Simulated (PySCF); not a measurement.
Identify the unknown among the candidates.

All candidates are C8H11O2P.

* 1H NMR: chemical shifts (computed TMS as zero) by class: 7.22 (2 H), 4.16 (6 H), 2.54 (3 H) ppm [GIAO PBE0/pcSseg-1]
* 13C NMR: chemical shifts (computed TMS as zero) by class: 201.2 (2 C), 148.3 (1 C), 121.6 (2 C), 59.1 (2 C), 26.0 (1 C) ppm [GIAO PBE0/pcSseg-1]
* NMR, other nuclei: isotropic shieldings of nuclei other than C and H, by class: 186 (2 O), 254 (1 P) ppm [GIAO PBE0/pcSseg-1]
* Dipole: 0.64 D [PBE0/pcSseg-1]
* Rotational structure: rotational constants A, B, C: 1.085, 0.913, 0.501 GHz [GFN2-xTB]

Electronic properties: PySCF, gas phase, density fitting. Levels stand in brackets. Isolated species at its GFN2-xTB geometry (one conformer only). GFN2-xTB frequencies show an imaginary mode (33i cm⁻¹), so this geometry is no minimum at that level. NMR values are class means; diastereotopic atoms form classes of their own.

**Question.** Which candidate is it?
A. `COc1cc(C)cc(OC)p1`
B. `C[P@](=O)(O)Cc1ccccc1`
C. `CC#CP1(=O)CCC(=O)CC1`
D. `COc1ccc([P@H](C)=O)cc1`

**Answer.** A. It is `COc1cc(C)cc(OC)p1`. Numbering: `[CH3:1][O:2][c:3]1[cH:4][c:5]([CH3:6])[cH:7][c:8]([O:9][CH3:10])[p:11]1`. 8 carbons fall into 5 classes; from least to most shielded: aromatic carbon bearing oxygen [C3/C8] (201.2 ppm, 2 C), substituted aromatic carbon [C5] (148.3 ppm), aromatic CH carbon [C4/C7] (121.6 ppm, 2 C), methoxy carbon [C1/C10] (59.1 ppm, 2 C), benzylic-type carbon [C6] (26.0 ppm). Hydrogen classes from least to most shielded: 2 H on 2 aromatic CH carbons, C4/C7 (7.22 ppm), 6 H on 2 methoxy carbons, C1/C10 (4.16 ppm), 3 H on a benzylic-type carbon, C6 (2.54 ppm, a mean of values up to 0.7 ppm apart in this geometry). The other shieldings belong to: 186 ppm, aryl ether oxygen [O2/O9]; 254 ppm, phosphorus bonded to 2 C [P11]. By its constants the optimised geometry is an asymmetric top.

The others, at the same levels:
- `COc1ccc([P@H](C)=O)cc1` fails: it has 6 carbon classes against 5; its computed 13C shifts are 169.6 (1 C), 136.6 (2 C), 130.0 (1 C), 118.1 (2 C), 55.9 (1 C), 22.1 (1 C) ppm, 1H shifts are 7.96 (1 H), 7.82 (2 H), 7.11 (2 H), 3.97 (3 H), 1.42 (3 H) ppm and rotational constant A is 2.771 GHz (against 1.085 GHz).
- `CC#CP1(=O)CCC(=O)CC1` fails: it has 6 carbon classes against 5; its computed 13C shifts are 214.7 (1 C), 108.5 (1 C), 81.4 (1 C), 39.4 (2 C), 38.1 (2 C), 5.3 (1 C) ppm, 1H shifts are 3.29 (2 H), 2.41 (2 H), 2.37 (2 H), 2.13 (3 H), 1.84 (2 H) ppm and rotational constant A is 2.001 GHz (against 1.085 GHz).
- `C[P@](=O)(O)Cc1ccccc1` fails: it has 6 carbon classes against 5; its computed 13C shifts are 136.8 (2 C), 135.4 (1 C), 133.4 (2 C), 132.2 (1 C), 44.9 (1 C), 19.7 (1 C) ppm, 1H shifts are 7.62 (2 H), 7.58 (2 H), 7.55 (1 H), 2.93 (1 H), 2.85 (1 H), 1.87 (1 H), 1.40 (3 H) ppm and rotational constant A is 2.219 GHz (against 1.085 GHz).

Each candidate is one conformer, not necessarily the lowest. The conformers computed, where there is a choice (atom-mapped SMILES and torsion angles):
- `[CH3:1][O:2][c:3]1[cH:4][c:5]([CH3:6])[cH:7][c:8]([O:9][CH3:10])[p:11]1`: C1–O2–C3–C4 180°, C7–C8–O9–C10 180°
- `[CH3:1][O:2][c:3]1[cH:4][cH:5][c:6]([P@H:7]([CH3:8])=[O:9])[cH:10][cH:11]1`: C1–O2–C3–C4 -1°, C5–C6–P7–C8 117°
- `[CH3:1][P@:2](=[O:3])([OH:4])[CH2:5][c:6]1[cH:7][cH:8][cH:9][cH:10][cH:11]1`: C1–P2–C5–C6 172°, P2–C5–C6–C7 -93°, H–O4–P2–C1 138°

The conformers of `CC#CP1(=O)CCC(=O)CC1` aren't listed.

Run times: 4 timed runs behind this (PBE0/pcSseg-1 NMR shielding; inputs of 22 atoms) took 42 s to 3 min of wall time each, on one thread of AMD EPYC 9R14 or Arm Neoverse V1 (where recorded). Some hosts were shared, so the times are rough.
